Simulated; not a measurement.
Program: an electronic-structure code. Geometries: PBE0-D4/def2-TZVP. ΔE: electronic, gas phase. CCSD(T)/CBS is the MP2 limit (def2-TZVPP, def2-QZVPP) plus CCSD(T) − MP2 in def2-TZVPP, frozen cores. Functionals use def2-TZVPP. HSE06 is defined as in plane-wave codes. def2 core potentials past Kr. For In, Se outer-core shells are correlated without core-valence functions, which leaves a few kJ/mol of doubt a bond. Scalar relativity is left out up to krypton. Each species was taken in one conformer, which may not be the lowest.

Reaction (redistribution): `[SeH][SiH]1BC1` + `[F][In]([F])[SiH3]` → `[F][In]([F])[SeH]` + `[SiH3][SiH]1BC1`

`[SeH][SiH]1BC1`:

Z-matrix (Å, degrees):
```
Si
B 1 1.886
C 1 2.093 2 43.2
Se 1 2.267 2 124.5 3 114.1
H 1 1.479 2 126.9 3 -60.0
H 2 1.187 1 137.2 3 -135.9
H 3 1.093 1 82.3 2 -138.8
H 3 1.090 1 143.8 2 106.9
H 4 1.469 1 93.1 2 -162.0
```

`[F][In]([F])[SiH3]`:

```xyz
7

F     2.392   -0.627    1.570
In    1.314   -0.039    0.063
F     2.574    0.504   -1.316
Si   -1.223    0.026   -0.066
H    -1.629   -0.052   -1.488
H    -1.667    1.308    0.534
H    -1.762   -1.121    0.703
```

`[F][In]([F])[SeH]`:

Z-matrix (Å, degrees):
```
In
F 1 1.934
Se 1 2.459 2 124.0
F 1 1.932 2 111.5 3 180.0
H 3 1.471 1 89.9 2 -0.0
```

`[SiH3][SiH]1BC1`:

```xyz
11

Si    0.957    0.562   -1.600
Si   -0.868    0.090   -0.246
B    -1.048    0.349    1.643
C    -0.057   -0.741    1.426
H     2.086    0.973   -0.722
H     0.635    1.671   -2.537
H     1.372   -0.623   -2.398
H    -2.003   -0.540   -0.981
H    -1.910    0.522    2.442
H     0.947   -0.559    1.038
H    -0.111   -1.703    1.932
```

```tsv
level	ΔE (kJ/mol)	difference from CCSD(T)/CBS
PBE-D4	12.4	4.7
BLYP-D4	13.8	6.1
r2SCAN-D4	9.7	2.0
HSE06-D4	8.2	0.5
BHLYP-D4	5.4	-2.3
ωB97X-V	5.2	-2.5
PBE	13.6	5.9
revPBE	13.0	5.3
r2SCAN	10.0	2.3
PBE0	9.1	1.4
r2SCANh	9.4	1.7
CAM-B3LYP	10.8	3.1
RPA@PBE/def2-TZVPP	7.3	-0.4
HF/def2-SVP	-4.2	-11.9
CCSD/def2-TZVPP	6.0	-1.7
HF/CBS(def2)	-5.3	-13.0
CCSD(T)/CBS	7.7	0
```

Largest T1 diagnostic among the species: 0.016.

In def2-TZVPP, CCSD(T) changes the Hartree–Fock value by +11.8 kJ/mol (the triples alone add +0.8 kJ/mol) and MP2 changes it by +18.0 kJ/mol. At CCSD(T), def2-SVP lies −7.8 kJ/mol from the extrapolated value and def2-TZVPP −0.9 kJ/mol.

CCSD(T)/CBS has its own doubt, a few kJ/mol and more with outer-core shells, so smaller differences from it don't rank the levels.

Wall-clock times of runs on species here (5 to 11 atoms): BLYP-D4/def2-TZVPP single point (4 runs), 1.1 to 2.8 s each on 2 to 4 threads; BHLYP-D4/def2-TZVPP single point (4 runs), 1.8 to 4 s each on 2 to 4 threads; CCSD(T)/def2-SVP single point (4 runs), 3.2 to 6 s each on 2 to 4 threads; CCSD(T)/def2-QZVPP single point (2 runs), 8.5 to 15 s each on one NVIDIA H100 GPU, with 2 threads; PBE0-D4/def2-TZVP relaxation (4 runs), 24 to 42 s each on 2 to 4 threads; PBE0-D4/def2-TZVP vibrational analysis (4 runs), 66 s to 2.8 min each on 2 to 4 threads. They ran on various AMD EPYC and Arm Neoverse processors (where recorded). Some hosts and some GPUs were shared, so the times are rough. The program was a development build.
